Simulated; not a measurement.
A set of 12 reactions (group exchange), with CCSD(T)/CBS values in kJ/mol:

```json
{"reaction": "`S[SiH](Cl)Cl` + CH₄ → `C[SiH](S)Cl` + HCl", "ΔE": "91.8"}
{"reaction": "`[F][GeH2][SiH3]` + `OC(F)Cl` → `[F][GeH2][SiH2]Cl` + `OCF`", "ΔE": "-132.4"}
{"reaction": "`C[SiH2][NH][ZnH]` + `[AlH2][O][SiH3]` → `C[SiH2][AlH][O][SiH3]` + `[NH2][ZnH]`", "ΔE": "67.2"}
{"reaction": "`[SiH3][GeH2][SiH2][GeH2][GeH3]` + `Cl[SiH]1C=C1` → `[SiH3][Si]1(Cl)C=C1` + `[GeH3][SiH2][GeH2][GeH3]`", "ΔE": "18.4"}
{"reaction": "`CBO[SiH2][SiH3]` + `C=C1CC1F` → `CBO[SiH2]F` + `C=C1CC1[SiH3]`", "ΔE": "-260.7"}
{"reaction": "`C[C](F)(Cl)[SnH3]` + `F[SiH2]Cl` → `F[SiH2][SnH3]` + `CC(F)(Cl)Cl`", "ΔE": "120.2"}
{"reaction": "`BN(C)BC` + `CCC(C)C(C)C` → `BN(B)C` + `CCCC(C)C(C)C`", "ΔE": "46.7"}
{"reaction": "`BC[SiH2]S` + `C[SiH2]O` → `O[SiH2]C[SiH2]S` + `BC`", "ΔE": "9.0"}
{"reaction": "`F/C(S)=C\\[SiH3]` + `C[SiH](F)[SiH3]` → `F[SiH]([SiH3])C[SiH3]` + `C=C(F)S`", "ΔE": "6.2"}
{"reaction": "`C[Se][SiH](O)F` + `[OH][GeH3]` → `[OH][GeH2][SiH](O)F` + `C[SeH]`", "ΔE": "69.7"}
{"reaction": "`C#[C][SnH2][C]#C` + CH₃SH → `C#CCS` + `C#[C][SnH3]`", "ΔE": "50.4"}
{"reaction": "`[SiH3]C[SiH]1CO1` + `[SnH4]` → `[SnH3][SiH]1CO1` + `C[SiH3]`", "ΔE": "-17.4"}
```

Program: an electronic-structure code. Geometries: PBE0-D4/def2-TZVP. ΔE: electronic, gas phase. CBS: MP2 limit from def2 TZ/QZ plus the TZ coupled-cluster correction, frozen cores. This one scheme is used for every species. DFT in def2-TZVPP. B3LYP here is the variant with VWN-RPA as its local correlation; programs differ in this. Elements past krypton have def2 core potentials. For Ge, Se, Sn outer-core shells are correlated without core-valence functions, which leaves a few kJ/mol of doubt a bond. Scalar relativity is left out up to krypton. Each species was taken in one conformer, which may not be the lowest.

Q: Give the mean, mean absolute and largest difference (level minus CCSD(T)/CBS, kJ/mol) for: B3LYP-D4, ωB97X-V, ωB97M-V, B2PLYP, r2SCAN, PBE0, B3LYP, HF/def2-TZVPP, MP2/def2-TZVPP, SCS-MP2/def2-TZVPP, CCSD/def2-TZVPP, HF/def2-QZVPP, MP2/def2-QZVPP, HF/CBS(def2). (An estimate is asked.)

A: The calculation gave: 
```
             level  mean  mean absolute  largest
          B3LYP-D4   0.0            5.0     17.1
           ωB97X-V   0.4            4.9     17.9
           ωB97M-V   1.3            3.6     -8.9
            B2PLYP   0.3            3.1     -6.4
            r2SCAN   0.9            6.4     15.9
              PBE0  -1.6            9.0     26.4
             B3LYP  -0.7            6.8     16.0
     HF/def2-TZVPP   1.1            6.1     18.0
    MP2/def2-TZVPP   1.3            4.4    -17.2
SCS-MP2/def2-TZVPP   1.2            3.9    -11.3
   CCSD/def2-TZVPP   0.2            2.0      6.7
     HF/def2-QZVPP   0.9            6.7     19.3
    MP2/def2-QZVPP   0.9            5.0    -20.8
      HF/CBS(def2)   0.9            6.8     19.5
```

The largest T1 diagnostic in the set is 0.016, for `[NH2][ZnH]` (customary mark 0.02).

CCSD(T)/CBS is a level of theory with its own doubt, and the functionals carry their triple-zeta basis error, so these figures describe this set and don't rank the functionals.

Wall times of runs on species here (2 to 26 atoms): PBE0-D4/def2-TZVPP single point (48 runs), 0.2 to 12 s each on 2 to 6 threads, plus one NVIDIA H100 GPU for 5 of the runs; B97M-V/def2-TZVPP single point (40 runs), 0.7 to 19 s each on 2 to 6 threads, plus one NVIDIA H100 GPU for 4 of the runs; wB97M-V/def2-TZVPP single point (48 runs), 0.8 to 20 s each on 2 to 6 threads, plus one NVIDIA H100 GPU for 5 of the runs; CCSD(T)/def2-QZVPP single point (10 runs), 0.95 to 36 s each on 2 to 4 threads, plus one NVIDIA H100 GPU for 6 of the runs; PBE0-D4/def2-TZVP relaxation (48 runs), 0.65 s to 3.9 min each on 2 to 6 threads, plus one NVIDIA H100 GPU for 6 of the runs; PBE0-D4/def2-TZVP vibrational analysis (37 runs), 1.5 s to 5.2 min each on 2 to 4 threads, plus one NVIDIA H100 GPU for one of the runs. They ran on various AMD EPYC, Arm Neoverse and Intel Xeon processors (where recorded). Some hosts and some GPUs were shared, and the program was a development build.
